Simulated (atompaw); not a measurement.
## How hard is this aluminium PAW (atompaw) potential?

- Element: Al
- Generator: atompaw 4.2.0.5
- Type: PAW
- Functional: PBEsol
- Relativity: scalar-relativistic
- Frozen core: [Ne]
- Valence charge: 3
- Reference configuration: 3s2 3p0 (charge +1)
- Partial waves: 3s (bound): rc 2.00 bohr; 3s channel at 1.95 Ry: rc 2.00 bohr; 3p (bound, empty): rc 2.60 bohr; 3p channel at -0.05 Ry: rc 2.60 bohr
- Local potential: ultrasoft scheme with l = 2 at 0 Ry, radius 2.20 bohr
- Core correction: smooth core density matched at 2.10 bohr
- Augmentation charge: sinc compensation charge, radius 2.40 bohr; PAW radius 2.60 bohr; waves and projectors: custom rrkj gramschmidtortho

The pseudo-atom Hamiltonian at the reference potential is diagonalised in spherical Bessel functions j_l(qr) that vanish at 20 bohr, with q² up to the cutoff. All-electron valence levels (Ry): 3s -1.0859, 3p -0.6634.

Question: How do the lowest levels (Ry) of each channel move with the cutoff, and are there ghosts?

Answer:

```tsv
cutoff (Ry)	s #1	p #1	d #1	d #2	f #1	Σ f·Δε (mRy)
8	-1.0853	-0.6627	-0.2233	-0.0760	-0.0513	1.3
10	-1.0858	-0.6633	-0.2244	-0.0764	-0.0513	0.3
12	-1.0858	-0.6634	-0.2250	-0.0766	-0.0513	0.2
15	-1.0858	-0.6634	-0.2253	-0.0767	-0.0513	0.2
400	-1.0859	-0.6635	-0.2254	-0.0768	-0.0513	0.0
```

Result: no extra level below or beside the all-electron valence levels (s, p, d, f tested); 10 mRy is reached at 6 Ry and 1 mRy at 10 Ry.

The atompaw run behind this took 0.48 s (wall time) on one thread (processor not recorded).
